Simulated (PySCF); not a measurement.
# A survey of 15N NMR shifts

[PySCF: PBE0/pcSseg-1 with gauge-including orbitals; geometry from GFN2-xTB; non-relativistic; in vacuum; rapidly exchanging positions averaged; a single conformation]

Shieldings were converted by a linear fit to measured shifts: 15N: δ = -148.07 − 0.921σ (rms 6.3 ppm, 71 shifts vs CH3NO2, solution or neat liquid). A few per cent of atoms miss by over 2 rms, more outside the fitted compound classes.

Question: Give the 15N shifts of `C/C=N/CC(F)(F)F`, `CCCN(CC)NCC`, `c1cscn1`, `C#CCn1cpc(C#C)n1`, `CC(=O)c1cpcc(C)n1`, `Cc1ncnnc1OC[SiH3]`, `CCCNNC(C)(C)C`, `CCc1nnsc1C`, `Cc1ncnnc1CO[SiH3]`, `CC(=O)c1nn(C)nc1[SiH3]`.

Answer: 
```json
{"compound": "C/C=N/CC(F)(F)F", "environment": "imine nitrogen", "δ (ppm)": "-65.9"}
{"compound": "[CH3:1][CH2:2][CH2:3][N:4]([CH2:5][CH3:6])[NH:7][CH2:8][CH3:9]", "environment": "N4: nitrogen bonded to O or N", "δ (ppm)": "-297.7"}
{"compound": "[CH3:1][CH2:2][CH2:3][N:4]([CH2:5][CH3:6])[NH:7][CH2:8][CH3:9]", "environment": "N7: nitrogen bonded to O or N", "δ (ppm)": "-300.5"}
{"compound": "c1cscn1", "environment": "pyridine-type nitrogen of an azole", "δ (ppm)": "-64.2"}
{"compound": "[CH:1]#[C:2][CH2:3][n:4]1[cH:5][p:6][c:7]([C:8]#[CH:9])[n:10]1", "environment": "N10: pyridine-type nitrogen of an azole", "δ (ppm)": "-35.7"}
{"compound": "[CH:1]#[C:2][CH2:3][n:4]1[cH:5][p:6][c:7]([C:8]#[CH:9])[n:10]1", "environment": "N4: pyrrole-type ring nitrogen", "δ (ppm)": "-166.2"}
{"compound": "CC(=O)c1cpcc(C)n1", "environment": "pyridine-type ring nitrogen", "δ (ppm)": "-74.3"}
{"compound": "[CH3:1][c:2]1[n:3][cH:4][n:5][n:6][c:7]1[O:8][CH2:9][SiH3:10]", "environment": "N5: pyridine-type ring nitrogen", "δ (ppm)": "-30.1"}
{"compound": "[CH3:1][c:2]1[n:3][cH:4][n:5][n:6][c:7]1[O:8][CH2:9][SiH3:10]", "environment": "N6: pyridine-type ring nitrogen", "δ (ppm)": "-46.7"}
{"compound": "[CH3:1][c:2]1[n:3][cH:4][n:5][n:6][c:7]1[O:8][CH2:9][SiH3:10]", "environment": "N3: pyridine-type ring nitrogen", "δ (ppm)": "-75.0"}
{"compound": "[CH3:1][CH2:2][CH2:3][NH:4][NH:5][C:6]([CH3:7])([CH3:8])[CH3:9]", "environment": "N5: nitrogen bonded to O or N", "δ (ppm)": "-280.1"}
{"compound": "[CH3:1][CH2:2][CH2:3][NH:4][NH:5][C:6]([CH3:7])([CH3:8])[CH3:9]", "environment": "N4: nitrogen bonded to O or N", "δ (ppm)": "-310.8"}
{"compound": "[CH3:1][CH2:2][c:3]1[n:4][n:5][s:6][c:7]1[CH3:8]", "environment": "N4: pyridine-type nitrogen of an azole", "δ (ppm)": "48.6"}
{"compound": "[CH3:1][CH2:2][c:3]1[n:4][n:5][s:6][c:7]1[CH3:8]", "environment": "N5: pyridine-type nitrogen of an azole", "δ (ppm)": "21.9"}
{"compound": "[CH3:1][c:2]1[n:3][cH:4][n:5][n:6][c:7]1[CH2:8][O:9][SiH3:10]", "environment": "N6: pyridine-type ring nitrogen", "δ (ppm)": "42.2"}
{"compound": "[CH3:1][c:2]1[n:3][cH:4][n:5][n:6][c:7]1[CH2:8][O:9][SiH3:10]", "environment": "N5: pyridine-type ring nitrogen", "δ (ppm)": "-5.6"}
{"compound": "[CH3:1][c:2]1[n:3][cH:4][n:5][n:6][c:7]1[CH2:8][O:9][SiH3:10]", "environment": "N3: pyridine-type ring nitrogen", "δ (ppm)": "-86.4"}
{"compound": "[CH3:1][C:2](=[O:3])[c:4]1[n:5][n:6]([CH3:7])[n:8][c:9]1[SiH3:10]", "environment": "N8: pyridine-type nitrogen of an azole", "δ (ppm)": "-43.7"}
{"compound": "[CH3:1][C:2](=[O:3])[c:4]1[n:5][n:6]([CH3:7])[n:8][c:9]1[SiH3:10]", "environment": "N5: pyridine-type nitrogen of an azole", "δ (ppm)": "-54.2"}
{"compound": "[CH3:1][C:2](=[O:3])[c:4]1[n:5][n:6]([CH3:7])[n:8][c:9]1[SiH3:10]", "environment": "N6: pyrrole-type ring nitrogen", "δ (ppm)": "-136.3"}
```

Time and hardware: 10 timed runs behind this (PBE0/pcSseg-1 NMR shielding; inputs of 8 to 27 atoms) needed 4.1 s to 3.1 min of wall time each (median 98 s), on one thread of various AMD EPYC, Arm Neoverse and Intel Xeon processors (where recorded). Some hosts were shared, so the times are rough.
